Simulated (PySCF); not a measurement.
## `C(CCC=C)(=C)CF`, C7H11F

Molfile (atoms numbered from 1):
```
C7H11F
     RDKit          3D

 19 18  0  0  0  0  0  0  0  0999 V2000
    3.2337    0.4917   -0.3124 C   0  0  0  0  0  0  0  0  0  0  0  0
    2.2885   -0.4175   -0.1690 C   0  0  0  0  0  0  0  0  0  0  0  0
    0.9448   -0.1577    0.4331 C   0  0  0  0  0  0  0  0  0  0  0  0
   -0.1645   -0.3651   -0.6141 C   0  0  0  0  0  0  0  0  0  0  0  0
   -1.5358   -0.2432   -0.0117 C   0  0  0  0  0  0  0  0  0  0  0  0
   -2.2648   -1.2888    0.3409 C   0  0  0  0  0  0  0  0  0  0  0  0
   -2.0107    1.1703    0.1787 C   0  0  0  0  0  0  0  0  0  0  0  0
   -3.2764    1.2342    0.7019 F   0  0  0  0  0  0  0  0  0  0  0  0
    3.0980    1.5081    0.0203 H   0  0  0  0  0  0  0  0  0  0  0  0
    4.1857    0.2615   -0.7595 H   0  0  0  0  0  0  0  0  0  0  0  0
    2.4494   -1.4314   -0.5128 H   0  0  0  0  0  0  0  0  0  0  0  0
    0.7769   -0.8527    1.2603 H   0  0  0  0  0  0  0  0  0  0  0  0
    0.9049    0.8598    0.8251 H   0  0  0  0  0  0  0  0  0  0  0  0
   -0.0524   -1.3594   -1.0492 H   0  0  0  0  0  0  0  0  0  0  0  0
   -0.0387    0.3720   -1.4106 H   0  0  0  0  0  0  0  0  0  0  0  0
   -3.2396   -1.1761    0.7821 H   0  0  0  0  0  0  0  0  0  0  0  0
   -1.9124   -2.2954    0.1961 H   0  0  0  0  0  0  0  0  0  0  0  0
   -1.3579    1.7133    0.8733 H   0  0  0  0  0  0  0  0  0  0  0  0
   -2.0385    1.7035   -0.7801 H   0  0  0  0  0  0  0  0  0  0  0  0
  1  2  2  0
  2  3  1  0
  3  4  1  0
  4  5  1  0
  5  6  2  0
  5  7  1  0
  7  8  1  0
  1  9  1  0
  1 10  1  0
  2 11  1  0
  3 12  1  0
  3 13  1  0
  4 14  1  0
  4 15  1  0
  6 16  1  0
  6 17  1  0
  7 18  1  0
  7 19  1  0
M  END
```

Theory: PySCF 2.14.0, GIAO CAM-B3LYP/pcSseg-1 magnetisability, rotational g tensor and spin-rotation constants, non-relativistic, gas phase. Geometry: GFN2-xTB.

Give the nuclear spin-rotation constants along the inertial axes (H = +C I·J) beside the isotropic shieldings.

Rotational constants 4.7955, 0.8388, 0.7514 GHz. A star marks the isotopologue with that one atom substituted, in its own axes.
```csv
atom,isotope,Caa (kHz),Cbb (kHz),Ccc (kHz),mean (kHz),σ (ppm)
F8,19F,1.973,0.046,0.168,0.729,432.3
H9,1H,-0.421,0.059,-0.084,-0.149,26.5
H10,1H,0.321,-0.084,-0.073,0.054,26.6
H11,1H,-0.392,0.062,-0.080,-0.136,25.6
H12,1H,-0.486,-0.060,-0.009,-0.185,29.7
H13,1H,-0.468,0.019,-0.084,-0.178,29.7
H14,1H,-0.450,0.013,-0.078,-0.172,29.5
H15,1H,-0.493,-0.059,-0.017,-0.190,30.2
H16,1H,0.363,-0.084,-0.074,0.068,26.3
H17,1H,-0.320,0.048,-0.088,-0.120,26.4
H18,1H,-0.380,-0.019,-0.021,-0.140,26.4
H19,1H,-0.540,-0.051,0.030,-0.188,26.7
C1,13C*,1.798,0.301,0.130,0.743,61.8
C2,13C*,1.992,0.372,0.136,0.833,34.0
C3,13C*,0.812,0.169,0.135,0.372,141.6
C4,13C*,0.759,0.161,0.138,0.352,145.4
C5,13C*,2.242,0.359,0.136,0.912,26.8
C6,13C*,1.842,0.291,0.111,0.748,68.4
C7,13C*,0.915,0.240,0.206,0.453,96.2
```
For the geometry as given, no vibrational averaging.

How do the rotational constants and the g tensor change when H9, H10, H11, H12, H13, H14, H15, H16, H17, H18, H19 are replaced by deuterium?

Constants 3.7461, 0.7548, 0.6706 GHz; g -0.0249, -0.0123, -0.0031, against -0.0320, -0.0135, -0.0034 before.

The PySCF run behind this (19 atoms in its input) took 43 s on one thread of Intel Xeon 6975P-C, with a peak memory of 1 GiB. The host was shared with other jobs.
